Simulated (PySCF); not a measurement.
Ionisation energy of Rn²⁺ by level of theory

Rn²⁺ [Xe] 4f14 5d10 6s2 6p4 (3P) → Rn³⁺ [Xe] 4f14 5d10 6s2 6p3 (4S), as a difference of total energies. All numbers are calculated (PySCF 2.14, scalar relativity through the core potential, in aug-cc-pwCVDZ-PP with ECP60MDF). Correlated levels: valence and next inner shell: nothing frozen outside the core potential. The calculations carry no spin-orbit coupling.

```json
{"method": "UHF", "ionisation energy (eV)": "27.440"}
{"method": "MP2 (valence and next inner shell)", "ionisation energy (eV)": "28.009"}
{"method": "SCS-MP2 (valence and next inner shell)", "ionisation energy (eV)": "27.962"}
{"method": "CCSD (valence and next inner shell)", "ionisation energy (eV)": "27.980"}
{"method": "CCSD(T) (valence and next inner shell)", "ionisation energy (eV)": "27.998"}
```

Problem. How much does correlation contribute at CCSD(T) (valence and next inner shell)?

Solution. 27.998 − (27.440) = 0.558 eV, measured against UHF.

Spin-orbit coupling is strong in these open shells (close to jj coupling). The scalar numbers leave it out and a first-order estimate fails, so it can dominate the gap to the real levels.

Errors of the correlated levels include the incompleteness of this basis.

For comparison: 29.4 ± 1 eV (semi-empirical (NIST evaluation); NIST Atomic Spectra Database, ionization energies).
